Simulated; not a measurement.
A set of 12 reactions (silylene loss), with CCSD(T)/CBS values in kJ/mol:

```tsv
reaction	ΔE
`B[SiH](O)[SiH3]` → `B[SiH2]O` + `[SiH2]`	239.1
`N[Si](N)(O)[SiH3]` → `N[SiH](N)O` + `[SiH2]`	226.2
`FC#[C][GeH2][SiH3]` → `FC#[C][GeH3]` + `[SiH2]`	254.0
`[CH3][GeH]([SiH3])[SH]` → `[CH3][GeH2][SH]` + `[SiH2]`	255.1
`[CH3][AlH][Te][SiH3]` → `[CH3][AlH][TeH]` + `[SiH2]`	301.0
`N[SiH](N)O[SiH3]` → `N[SiH](N)O` + `[SiH2]`	340.6
`C[O][Al]([OH])[O][SiH3]` → `C[O][Al]([OH])[OH]` + `[SiH2]`	343.7
`[SiH3]OC[SiH2]Cl` → `OC[SiH2]Cl` + `[SiH2]`	322.9
`CO[SiH]([SiH3])Cl` → `CO[SiH2]Cl` + `[SiH2]`	232.6
`C=C(F)O[SiH3]` → `C=C(O)F` + `[SiH2]`	320.8
`[SiH3]N1[SiH2]P1` → `N1[SiH2]P1` + `[SiH2]`	309.6
`BN(C)[SiH3]` → `BNC` + `[SiH2]`	271.6
```

Computed with an electronic-structure code on PBE0-D4/def2-TZVP structures; ΔE is electronic, products minus reactants. CCSD(T)/CBS is the MP2 limit (def2-TZVPP, def2-QZVPP) plus CCSD(T) − MP2 in def2-TZVPP, frozen cores. This one scheme is used for every species. DFT in def2-TZVPP. Elements past krypton have def2 core potentials. For Ge, Te outer-core shells are correlated without core-valence functions, which leaves a few kJ/mol of doubt a bond. Scalar relativity is left out up to krypton. One conformer a species, not always the lowest.

Task: Give the mean, mean absolute and largest difference (level minus CCSD(T)/CBS, kJ/mol) for: PBE-D4, r2SCAN-D4, PBE0-D4, ωB97X-V, B2PLYP, PBE, r2SCAN, HF/def2-TZVPP, MP2/def2-TZVPP, SCS-MP2/def2-TZVPP, CCSD/def2-TZVPP, CCSD(T)/def2-TZVPP, MP2/def2-QZVPP, HF/CBS(def2). (An estimate is asked.)

Result: Computed: 
```tsv
level	mean	mean absolute	largest
PBE-D4	2.0	11.5	20.2
r2SCAN-D4	19.9	19.9	27.9
PBE0-D4	10.8	10.8	22.6
ωB97X-V	9.1	9.1	12.7
B2PLYP	-5.1	5.1	-10.3
PBE	-6.8	12.3	-19.7
r2SCAN	17.4	17.4	25.6
HF/def2-TZVPP	-16.6	17.3	-31.4
MP2/def2-TZVPP	12.9	12.9	18.4
SCS-MP2/def2-TZVPP	1.4	5.7	8.3
CCSD/def2-TZVPP	-11.2	11.2	-17.8
CCSD(T)/def2-TZVPP	-7.0	7.0	-11.8
MP2/def2-QZVPP	17.3	17.3	23.1
HF/CBS(def2)	-15.3	17.4	-31.2
```

The largest T1 diagnostic in the set is 0.015, for `N1[SiH2]P1` (customary mark 0.02).

CCSD(T)/CBS is a level of theory with its own doubt, and the functionals carry their triple-zeta basis error, so these figures describe this set and don't rank the functionals.

Wall-clock times of runs on species here (3 to 13 atoms): PBE-D4/def2-TZVPP single point (24 runs), 0.3 to 4.5 s each on 2 to 4 threads, plus one NVIDIA H100 GPU for 3 of the runs; wB97X-V/def2-TZVPP single point (24 runs), 0.7 to 14 s each on 2 to 4 threads, plus one NVIDIA H100 GPU for 3 of the runs; MP2/def2-QZVPP single point (22 runs), 3.1 to 41 s each on 2 to 4 threads, plus one NVIDIA H100 GPU for 3 of the runs; PBE0-D4/def2-TZVP vibrational analysis (18 runs), 0.9 s to 9.3 min each on 2 to 4 threads, plus one NVIDIA H100 GPU for one of the runs. They ran on various AMD EPYC, Arm Neoverse and Intel Xeon processors (where recorded). Some hosts and some GPUs were shared, so the times are rough. The program was a development build.
